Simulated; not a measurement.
Isolated molecules relaxed with PBE0-D4/def2-TZVP; ΔE leaves out vibrations. CCSD(T)/CBS adds triple-zeta CCSD(T) − MP2 to the extrapolated MP2 energy (def2 sets, frozen cores). Functionals use def2-TZVPP. B3LYP here is the variant with VWN-RPA as its local correlation; programs differ in this. One conformer a species, not always the lowest.

Consider the formal exchange of groups at a B–Si bond: `FB[SiH]1C[SiH2]1` + `C[SiH2]CF` → `C[SiH2]C(F)BF` + `C1[SiH2][SiH2]1`.

Question: Is it downhill or uphill in electronic energy at CCSD(T)/CBS, and by how much? (Estimate.)

Answer: Computed: Downhill: ΔE = -20.1 kJ/mol.

Question: What do these levels give: PBE-D4, PBE0-D4, ωB97X-V, ωB97M-V, PBE, PBE0, B3LYP, MP2/def2-TZVPP, CCSD(T)/def2-TZVPP, MP2/def2-QZVPP, MP2/CBS(def2), CCSD/CBS(def2)? (Best estimate.)

Answer: the program gave: PBE-D4 -10.8, PBE0-D4 -16.2, ωB97X-V -24.0, ωB97M-V -26.6, PBE -9.8, PBE0 -15.4, B3LYP -17.7, MP2/def2-TZVPP -22.3, CCSD(T)/def2-TZVPP -20.2, MP2/def2-QZVPP -22.1, MP2/CBS(def2) -22.1, CCSD/CBS(def2) -22.3 kJ/mol.

Largest T1 diagnostic among the species: 0.015.

From PBE to PBE0 (25 % exact exchange), in def2-TZVPP and without D4, ΔE moves by −5.6 kJ/mol. In def2-TZVPP, CCSD(T) changes the Hartree–Fock value by +9.4 kJ/mol (the triples alone add +2.2 kJ/mol) and MP2 changes it by +7.4 kJ/mol.

Wall times of runs on species here (9 to 13 atoms): PBE-D4/def2-TZVPP single point (4 runs), 2.3 to 4.8 s each on 2 to 4 threads, plus one NVIDIA H100 GPU for one of the runs; PBE0-D4/def2-TZVP vibrational analysis (3 runs), 73 s to 3.1 min each on 2 to 4 threads. They ran on various AMD EPYC and Arm Neoverse processors. The hosts and some GPUs were shared, so the times are rough. The program was a development build.
